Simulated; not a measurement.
`[SiH3]CC[SiH2]Cl` and `[SiH3]C[CH2][GaH2]` differ in one atom or group.

PBE0-D4/def2-TZVP geometries, multiplicity 1. Each molecule was computed in one conformer, which needn't be the lowest.

Scalar relativity is left out up to krypton.

```csv
property,`[SiH3]CC[SiH2]Cl`
HOMO–LUMO gap (PBE0/def2-TZVPP) / eV,8.62
HOMO–LUMO gap (ωB97M-V/def2-TZVPP) / eV,12.49
LUMO energy (PBE0/def2-TZVPP) / eV,0.23
HOMO–LUMO gap (B3LYP/def2-TZVPP) / eV,8.20
size of the dipole moment (B3LYP/def2-TZVPP) / D,1.80
LUMO energy (PBE/def2-TZVPP) / eV,-0.64
```

Q: Give the same properties after the change, and the shifts. (An estimate is asked.)

A: the program gave:
| property | `[SiH3]C[CH2][GaH2]` | shift |
| --- | --- | --- |
| HOMO–LUMO gap (PBE0/def2-TZVPP) / eV | 6.42 | -2.20 |
| HOMO–LUMO gap (ωB97M-V/def2-TZVPP) / eV | 10.33 | -2.16 |
| LUMO energy (PBE0/def2-TZVPP) / eV | -0.99 | -1.22 |
| HOMO–LUMO gap (B3LYP/def2-TZVPP) / eV | 6.01 | -2.19 |
| size of the dipole moment (B3LYP/def2-TZVPP) / D | 1.72 | -0.08 |
| LUMO energy (PBE/def2-TZVPP) / eV | -1.81 | -1.17 |

With PBE0 the HOMO rises by 0.98 eV and the LUMO falls by 1.22 eV, so the gap narrows by about 2.20 eV. PBE moves the HOMO by 0.87 eV and ωB97M-V by 0.99 eV. Dipoles are sizes alone; their direction can turn.

B3LYP here is the variant with VWN-RPA as its local correlation; programs differ in this.

Positive LUMOs are unbound, so they and the gaps depend on the basis.

Wall-clock times of runs on species here (13 to 14 atoms): PBE0-D4/def2-TZVPP single point (2 runs), 2.5 to 4.8 s each on 2 to 4 threads, plus one NVIDIA H100 GPU for one of the runs; PBE0-D4/def2-TZVP vibrational analysis, 3.8 min on 4 threads. They ran on AMD EPYC 7R13 or Arm Neoverse V1. The hosts and some GPUs were shared, and the program was a development build.
